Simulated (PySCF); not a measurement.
Compound: TeF2Me2, C₂H₆F₂Te.
Structure used (PBE0-D3(BJ)/def2-SVP), in Å, numbered top down from 1:
```
atom  x, y, z in Å
Te1   -0.712   -0.928    0.016
F2    -0.581   -0.727    2.009
F3    -0.580   -0.786   -1.982
C4     1.401   -0.790    0.002
H5     1.817   -1.802   -0.087
H6     1.694   -0.334    0.955
H7     1.675   -0.192   -0.874
C8    -1.126    1.149   -0.008
H9    -2.210    1.292    0.081
H10   -0.764    1.531   -0.970
H11   -0.615    1.586    0.858
```

The calculation used PBE0-D3(BJ)/def2-SVP geometry optimisation, gas phase, def2 core potentials past Kr (PySCF 2.14.0).

Which atoms are bound to Te1, and at what distances?

4 atoms: F3 2.007 Å, F2 2.008 Å, C4 2.118 Å, C8 2.118 Å. The nearest atom not counted as bound is H10, at 2.65 Å (others tie with it).

List the angles at Te1.

| angle | degrees | distance of the outer atoms (Å) |
| --- | --- | --- |
| F2–Te1–F3 | 167.6 | 3.99 |
| C4–Te1–C8 | 97.5 | 3.19 |
| F2–Te1–C4 | 86.2 | 2.82 |
| F3–Te1–C8 | 86.1 | 2.82 |
| F2–Te1–C8 | 85.8 | 2.81 |
| F3–Te1–C4 | 85.6 | 2.80 |

What is the shape at Te1?

Seesaw-shaped: angles from 85.6° to 167.6°; τ4 = (360° − α − β)/141° = 0.67 with α and β the two widest (0 for a square, 1 for a tetrahedron).

What are the other bond lengths?

C4–H5 and 5 like bonds 1.097 Å.

What are the rotational constants (commonest isotopes, rigid rotor)?

A = 3731, B = 2438, C = 2127 MHz: an asymmetric top.

Point group: near C2v, missed by 0.19 Å at most; the miss may be what the optimiser left on a soft mode (C2 holds within 0.08 Å). Charge 0, singlet. PBE0-D3(BJ)/def2-SVP frequencies: not computed here.

Time: 36 s. Hardware: one thread of an Arm Neoverse V1, no GPU, shared host. This is the geometry optimisation.
